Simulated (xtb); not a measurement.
Intended: C2H5S (SMILES CC[S-]), charge -1, singlet, geometry from GFN2-xTB, GFN2-xTB in xtb 6.7.1.

Input for xtb:
```
$ xtb mol.xyz --gfn 2 --chrg -1 --uhf 0 --json

# file mol.xyz
8

C     1.47851571    0.68060766   -0.01630759
C    -0.04245140    0.78349808    0.00269481
S    -0.84017842   -0.83808993    0.00801552
H    -0,36088747    1.34165179    0.89662847
H    -0.38275106    1.34657790   -0.88002358
H     1.94944808    1.67086100   -0.01935725
H     1.82117664    0.13041291    0.85952564
H     1.79948264    0.13530081   -0.90334496
```

What the program printed (banner, timings and long lists left out):

```
   ID    Z sym.   atoms
    1    6 C      1, 2
    2   16 S      3
    3    1 H      4-8

           -------------------------------------------------
          |                Calculation Setup                |
           -------------------------------------------------

           -------------------------------------------------
          |                 G F N 2 - x T B                 |
           -------------------------------------------------

          ...................................................
          :                      SETUP                      :
          :.................................................:
          :  # basis functions                  23          :
          :  # atomic orbitals                  22          :
          :  # shells                           12          :
          :  # electrons                        20          :
          :  max. iterations                   250          :
          :  Hamiltonian                  GFN2-xTB          :
          :  restarted?                      false          :
          :  GBSA solvation                  false          :
          :  PC potential                    false          :
          :  electronic temp.          300.0000000     K    :
          :  accuracy                    1.0000000          :
          :  -> integral cutoff          0.2500000E+02      :
          :  -> integral neglect         0.1000000E-07      :
          :  -> SCF convergence          0.1000000E-05 Eh   :
          :  -> wf. convergence          0.1000000E-03 e    :
          :  Broyden damping             0.4000000          :
          :  net charge                         -1          :
          :  unpaired electrons                  0          :
          ...................................................

 iter      E             dE          RMSdq      gap      omega  full diag
   1    -10.2398468 -0.102398E+02  0.598E+00    5.84       0.0  T
   2    -10.3576228 -0.117776E+00  0.401E+00    4.68       1.0  T
   3    -10.3620250 -0.440220E-02  0.197E+00    4.57       1.0  T
   4    -10.3625701 -0.545056E-03  0.537E-01    4.24       1.0  T
   5    -10.3628183 -0.248259E-03  0.281E-01    4.24       1.0  T
   6    -10.3628398 -0.215003E-04  0.532E-02    4.24       1.0  T
   7    -10.3628399 -0.841751E-07  0.157E-02    4.24       2.2  T
   8    -10.3628403 -0.353779E-06  0.380E-03    4.24       9.3  T
   9    -10.3628403 -0.857462E-08  0.812E-04    4.24      43.5  T
[...]
         :: total energy             -10.253565628622 Eh    ::
[...]

     #   Z          covCN         q      C6AA      α(0)
     1   6 C        3.780    -0.060    21.681     6.633
     2   6 C        3.796     0.064    19.520     6.291
     3  16 S        1.002    -0.906   182.902    22.874
     4   1 H        0.928    -0.024     3.509     2.929
     5   1 H        0.923    -0.043     3.917     3.095
     6   1 H        0.924    -0.036     3.769     3.036
     7   1 H        0.925     0.006     2.950     2.686
     8   1 H        0.925    -0.001     3.081     2.745

 Mol. C6AA /au·bohr⁶  :       1010.367905
 Mol. C8AA /au·bohr⁸  :      30701.727428
 Mol. α(0) /au        :         50.289231

Wiberg/Mayer (AO) data.
largest (>0.10) Wiberg bond orders for each atom

 ---------------------------------------------------------------------------
     #   Z sym  total        # sym  WBO       # sym  WBO       # sym  WBO
 ---------------------------------------------------------------------------
     1   6 C    3.992 --     2 C    1.003     8 H    0.991     7 H    0.990
                             6 H    0.984
     2   6 C    3.975 --     3 S    1.017     1 C    1.003     5 H    0.979
                             4 H    0.974
     3  16 S    1.076 --     2 C    1.017
     4   1 H    0.999 --     2 C    0.974
     5   1 H    0.998 --     2 C    0.979
     6   1 H    0.999 --     1 C    0.984
     7   1 H    1.000 --     1 C    0.990
     8   1 H    1.000 --     1 C    0.991
 ---------------------------------------------------------------------------

Topologies differ in total number of bonds
Writing topology from bond orders to xtbtopo.mol

molecular dipole:
                 x           y           z       tot (Debye)
 q only:        1.180       1.169       0.033
   full:        1.587       1.752       0.026       6.007
molecular quadrupole (traceless):
                xx          xy          yy          xz          yz          zz
 q only:       -1.607      -4.258      -1.332       0.036       0.164       2.939
  q+dip:       -2.337      -5.558      -2.273       0.631       0.149       4.610
   full:       -2.157      -5.062      -1.644       0.363       0.173       3.801

           -------------------------------------------------
          | TOTAL ENERGY              -10.253565628622 Eh   |
          | GRADIENT NORM               0.068217225489 Eh/α |
          | HOMO-LUMO GAP               4.236259306557 eV   |
           -------------------------------------------------

normal termination of xtb
```

Task: Why isn't this the intended calculation, and what should change?

Result: A coordinate of atom 4 has a decimal comma. The run ends without an error, but with the wrong result: -10.25357 Eh against -10.26851 Eh for the correct input (9.38 kcal/mol). Signs: gap 4.24 eV in place of 4.25 eV; gradient norm 0.068 Eh/bohr in place of 0.000 Eh/bohr. Mend: use a decimal point.
```diff
-H    -0,36088747    1.34165179    0.89662847
+H     -0.36088747     1.34165179     0.89662847
```
